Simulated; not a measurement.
## One reagent, a row of partners

Four-centre ligand exchange: H₂S meets different compounds of Si. Each row is one chosen step, not always the lowest open to these reactants.

Gas-phase electronic energies, without zero-point energy, by CCSD(T) at an estimated basis limit (MP2 extrapolated from triple and quadruple zeta, plus CCSD(T) − MP2 in triple zeta); the program, def2-TZVPP and QZVPP, frozen cores, on PBE0-D4/def2-TZVP structures. Extrapolation: Hartree–Fock as exp(−7.88 √X), correlation as X^−2.97. All energies, in kcal/mol, count from the separated reactants, without counterpoise correction; the start and end structures are the complexes reached by relaxing down from the saddle, and deeper ones may exist. Brackets give SMILES, or, where every atom is bracketed, only which atoms are joined. Steps whose reference was doubtful or whose search ended elsewhere are left out.

| reactants | products | broken | formed | start structure | saddle | end structure |
| --- | --- | --- | --- | --- | --- | --- |
| C₂H₈Si (C[SiH2]C) + H₂S | CH₆SSi ([CH3][SiH2][SH]) + CH₄ | C–Si, H–S | C–H, S–Si | -1.94 | 53.09 | -17.11 |
| Si₂H₆O ([OH][SiH2][SiH3]) + H₂S | Si₂H₆S ([SiH3][SiH2][SH]) + H₂O | H–S, O–Si | H–O, S–Si | -2.57 | 27.82 | 1.77 |
| SiNH₅O ([NH2][SiH2][OH]) + H₂S | SiNH₅S ([NH2][SiH2][SH]) + H₂O | H–S, O–Si | H–O, S–Si | -2.73 | ? | 3.98 |
| CH₅FSi ([CH3][SiH2][F]) + H₂S | CH₆SSi ([CH3][SiH2][SH]) + HF | F–Si, H–S | F–H, S–Si | -2.48 | 44.78 | 12.40 |

Q: What is the height of the saddle for SiNH₅O ([NH2][SiH2][OH]) + H₂S? (To be estimated.)

A: The calculation gives: 30.70 kcal/mol relative to the separated reactants, between the members at 27.82 and 44.78; above its start structure the barrier is 30.70 − (-2.73) ≈ 33.42 kcal/mol.

T1 diagnostic: at most 0.013.

For scale, one of the runs: CCSD(T)/def2-TZVPP, 286 basis functions, launched by `dft run in.yaml --threads 8 --pin off --events-out ev --progress --plain --max-ram 19148MiB`. The run took 91 s on 8 CPU threads of an Arm Neoverse V2 (shared host), with 8.3 GiB of host memory at its peak.
